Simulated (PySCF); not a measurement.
Cl₂Te (SMILES Cl[Te]Cl), singlet, at a GFN2-xTB geometry (all electrons, no relativity).

The PySCF input:
```python
from pyscf import gto, scf, dft

mol = gto.M(
    atom='''
Te   -0.01170558    0.01195986    0.61430806
Cl    1.11463884    1.32379797   -0.94476070
Cl   -1.07883353   -1.36038108   -0.93429926
''',
    basis='sto-3g',
    verbose=4,
)

mf = dft.RKS(mol)
mf.xc = 'o3lyp'
mf.kernel()
mf.analyze()
```

Q: What does this run give for the total energy, HOMO energy, HOMO-LUMO gap, number of basis functions?

A: 
total energy: -7461.4404 Eh
HOMO energy: -4.42 eV
HOMO-LUMO gap: 3.47 eV
number of basis functions: 45
